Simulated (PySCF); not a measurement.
# Property card for `FC(C(O)C(F)(F)F)(F)F`

Compound: C3H2F6O.
Bonds: O1–C2, C2–C3, C3–F4, C3–F5, C3–F6, C2–C7, C7–F8, C7–F9, C7–F10. Hydrogens: H11 on O1; H12 on C2.

Some functional groups and rings: alcohol, CF3 group and C–F bond.

From PBE0-D3(BJ)/def2-SVP geometry optimisation, gas phase (PySCF):

* Point group: C1
* Rotational constants A, B, C: 2.126, 1.064, 0.941 GHz

From wB97X-D/def2-SVPD ground state, ΔSCF and vertical TDDFT (core frozen in the response) (PySCF):

- Dipole moment: 2.48 D
- HOMO energy: -11.56 eV
- LUMO energy: 1.72 eV
- HOMO–LUMO gap: 13.28 eV
- Lowest singlet excitation: 8.29 eV (150 nm, f = 0.006)
- Strongest line among the 10 lowest singlet transitions: S10 at 11.52 eV (108 nm, f = 0.053)
- Lowest triplet excitation (Tamm–Dancoff): 7.93 eV
- Static isotropic polarisability: 46.6 au
- Vertical ionisation energy: 12.22 eV
- Electronic spatial extent ⟨r²⟩ about the centre of nuclear charge: 1204 bohr²

From KT2/pcSseg-1 ground state and GIAO shieldings, non-relativistic (PySCF):

- 13C chemical shifts (computed TMS as zero) by class: 127.2 (C3/C7), 73.7 (C2) ppm
- 1H chemical shifts (computed TMS as zero) by class: 3.99 (H12), 1.15 (H11) ppm
- Isotropic shieldings of nuclei other than C and H, by class: 299 (O1), 250 (F4/F5/F6/F8/F9/F10) ppm

B3LYP/pcJ-1 indirect spin-spin coupling, non-relativistic, gas phase; spin–dipole term left out for some pairs (PySCF):

- Largest of the computed one-bond spin–spin couplings (means over like bonds): 19F–13C -349.2 (F4–C3 and 5 like it), 13C–1H +150.6 (C2–H12), 17O–1H -78.8 (O1–H11) Hz

Monoisotopic mass (most abundant isotopes): 168.0010 u.

With B = h/(8π²I), that is 505.379 GHz u Å² over I, the principal moments of inertia are 237.7, 475.0 and 536.9 u Å² (most abundant isotopes); the inertial defect Ic − Ia − Ib is -175.8 u Å² (zero for a rigid planar frame, negative otherwise). In wavenumbers S1 is 66800 cm⁻¹ (1 eV = 8065.54 cm⁻¹). No computed singlet falls in the visible range (750 to 380 nm, 1.65 to 3.26 eV); S1 lies 5.03 eV above its blue end. The rotational constants make it an asymmetric top with κ = (2B − A − C)/(A − C) = -0.79, nearer the prolate limit (−1). S1 lies 4.99 eV below the HOMO–LUMO gap; its leading configuration is HOMO→LUMO, weight 0.90. The principal polarisabilities are 43.8, 47.2 and 48.7 au; their mean is the isotropic value. A dipole of 2.48 D is allowed in C1, and pure rotational transitions are dipole-allowed. The dipole equals about 8.3 × 10⁻³⁰ C·m (1 D = 3.33564 × 10⁻³⁰ C·m).

 NMR classes are plain means over equivalent atoms (diastereotopic ones count apart unless rotation or inversion swaps them), as if these changed places fast; in this geometry the members of some classes differ.

Conformer computed: `[OH:1][CH:2]([C:3]([F:4])([F:5])[F:6])[C:7]([F:8])([F:9])[F:10]`: O1–C2–C3–F4 -169°, O1–C2–C7–F8 -176°, H–O1–C2–C3 58°.

One conformer stands for the species.

Wall time of the runs with 12 atoms in the input: KT2/pcSseg-1 NMR shielding, 31 s; PBE0-D3(BJ)/def2-SVP geometry optimisation, 98 s; B3LYP/pcJ-1 indirect spin-spin coupling, 1.7 min; TDDFT wB97X-D/def2-SVPD, 2 min. They ran on one thread (processor not recorded). Each time covers all that its run computed.
